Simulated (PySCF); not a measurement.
**Structure elucidation problem**

Molecular formula: C$_{4}$H$_{16}$AlNSi. Simulated spectra:

1H NMR (500 MHz, computed): δ 4.23 (br, 2H), 4.18 (t, 3H), 2.46 (s, 9H), -0.82 (m, 2H).

13C{1H} NMR (computed): δ 48.8 (CH3, 3C), -17.4 (CH2).

Theoretical values (PySCF): σ from GIAO-KT2/pcSseg-1, structure optimised with PBE0-D3(BJ)/def2-SVP. Non-relativistic, one averaged value for each set of equivalent atoms, single conformer, gas phase.

Chemical shifts δ = σref − σ; TMS for 1H, 13C, all at this level.

Question: What is the structure?

Answer: 
1. 2 carbon signals for 4 carbons: some carbons are equivalent by symmetry or fast rotation.
2. Carbon types of the structure: 1 × CH2, 3 × CH3, leaving 5 H on heteroatoms.
3. δC 48.8: methyl carbon bonded to N; pulled downfield by the heteroatom.
4. δC -17.4: sp3 CH2 bonded to Al and Si; an electropositive neighbour leaves it electron-rich and shielded.
5. δH 4.23: hydrogen on an aluminium bonded to C, N.
6. δH 4.18: hydrogen on a silicon bonded to C.
7. δH 2.46: hydrogen on a methyl carbon bonded to N; its carbon carries N, hence the downfield position.
8. δH -0.82: hydrogen on an sp3 CH2 bonded to Al and Si; an electropositive neighbour shields it, as in TMS itself.

These data were computed for `C[N+](C)(C)[AlH2-][CH2][SiH3]`.

This is the structure that produced the data.

Hydrides on Al or Ga are broadened by the quadrupolar metal nucleus. Shifts are as computed. Against solution values, carbons near 30 ppm lie about +2 ppm off and those near 130 ppm about -5 ppm. Of 1309 compounds with measured shifts, 239 miss one by over three times the rms of a fit or turn the order of signals round; such compounds aren't used in these exercises. Multiplicities follow the n + 1 count of equivalent neighbours, as no J values were calculated; m marks all less simple cases, F and P coupling included.

Cost: the KT2/pcSseg-1 NMR shielding run behind this (23 atoms in its input) needed 1.7 min of wall time on one thread of Arm Neoverse N1, with a peak memory of 0.78 GiB. The host was shared, so the time is rough.
